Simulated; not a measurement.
Reaction (formal exchange of groups at a Ti–C bond): `C#[C][Ti]([OH])([OH])[OH]` + `OC(Cl)I` → `[OH][Ti]([OH])([OH])[I]` + `C#CC(O)Cl`

Gas-phase electronic energies from the program, PBE0-D4/def2-TZVP geometries. CCSD(T)/CBS is the MP2 limit (def2-TZVPP, def2-QZVPP) plus CCSD(T) − MP2 in def2-TZVPP, frozen cores. DFT in def2-TZVPP. Elements past krypton have def2 core potentials. For I, Ti outer-core shells are correlated without core-valence functions, which leaves a few kJ/mol of doubt a bond. Scalar relativity is left out up to krypton. One conformer a species, not always the lowest.

```csv
level,ΔE (eV)
ωB97X-V,-1.49
MP2/def2-SVP,-1.70
```

Problem. What does CCSD(T)/CBS give? (Best estimate.)

Solution. The program gave: -1.42 eV. The listed levels differ from it by -0.07, -0.28 eV.

Problem. What do rigid-rotor, harmonic-oscillator terms from PBE0-D4/def2-TZVP frequencies (298.15 K, 1 bar) make of the CCSD(T)/CBS value? (An estimate is asked.)

Solution. The program gave: ΔZPE = +0.06 eV, ΔH = -1.37 eV, ΔS = -11 J/(mol·K), ΔG = -1.34 eV.

Largest T1 diagnostic among the species: 0.024, so the coupled-cluster value is less sure than usual.

From BLYP to BHLYP (50 % exact exchange), in def2-TZVPP and without D4, ΔE moves by −0.16 eV. At CCSD(T), def2-SVP lies −0.18 eV from the extrapolated value and def2-TZVPP −0.03 eV. Leaving LDA and LC-ωPBE aside and taking each functional with its dispersion term where it has one, the values, not all of them listed here, spread over 0.24 eV, from PBE-QIDH to BLYP-D4. LDA lies −0.12 eV from PBE without D4.

CCSD(T)/CBS has its own doubt, a few kJ/mol and more with outer-core shells, so smaller differences from it don't rank the levels.

Wall times of runs on species here (6 to 10 atoms): BLYP-D4/def2-TZVPP single point (4 runs), 2 to 2.8 s each on 2 to 8 threads, plus one NVIDIA H100 GPU for one of the runs; PBE0-D4/def2-TZVP vibrational analysis (4 runs), 44 s to 2.2 min each on 2 to 8 threads, plus one NVIDIA H100 GPU for one of the runs. They ran on Arm Neoverse V1 or Arm Neoverse V2 (where recorded). Some hosts and some GPUs were shared, so the times are rough. The program was a development build.
